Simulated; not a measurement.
Reactions of `OCBCF`.

Calculated with an electronic-structure code (gas phase, PBE0-D4/def2-TZVP geometries, no zero-point term in ΔE). CCSD(T)/CBS is the MP2 limit (def2-TZVPP, def2-QZVPP) plus CCSD(T) − MP2 in def2-TZVPP, frozen cores. This one scheme is used for every species, atoms too. For atomizations the MP2-based limit and the directly extrapolated one differ by several kJ/mol either way, and by 10 to 25 for some Ge, Se and Sn compounds, so smaller differences from it don't rank the levels. No spin–orbit coupling; open shells (•) take unrestricted orbitals. Spin–orbit coupling would lower the free atoms: a little for B, C, F, O. Each species was taken in one conformer, which may not be the lowest. Close contacts that the SMILES don't draw, and that count in the energies: B···O 1.70 Å in `OCBCF`; B···O 1.69 Å in `OC[BH][AlH][SH]`; O···B 1.68 Å in `BCO`.

Problem. Order these by ΔE at CCSD(T)/CBS, lowest first. (An estimate is asked.)
A. `OCBCF` + `[AlH2][SH]` → `OC[BH][AlH][SH]` + `CF`
B. `OCBCF` → B• + 2 C• + F• + 6 H• + O•
C. `OCBCF` + HCl → `OCBCl` + `CF`
D. `OCBCF` → `[CH]F` + `BCO`
E. `OCBCF` + `O[SiH3]` → `OCBO[SiH3]` + `CF`
F. `OCBCF` → `BC(F)OC`
G. `OCBCF` + NH₃ → `NBCF` + CH₃OH

Solution. G (-150.8 kJ/mol), E (-142.4 kJ/mol), C (-106.3 kJ/mol), A (+21.7 kJ/mol), F (+48.8 kJ/mol), D (+396.7 kJ/mol), B (+4139.8 kJ/mol).

Largest T1 diagnostic: 0.018, for `[CH]F`.

Wall-clock times of runs on species here (2 to 12 atoms): PBE0-D4/def2-TZVPP single point (14 runs), 0.2 to 3.6 s each; PBE0-D4/def2-TZVP vibrational analysis (13 runs), 1.5 s to 3.1 min each. They ran on 2 to 4 threads of various AMD EPYC, Arm Neoverse and Intel Xeon processors (where recorded). Some hosts were shared, so the times are rough. The program was a development build.
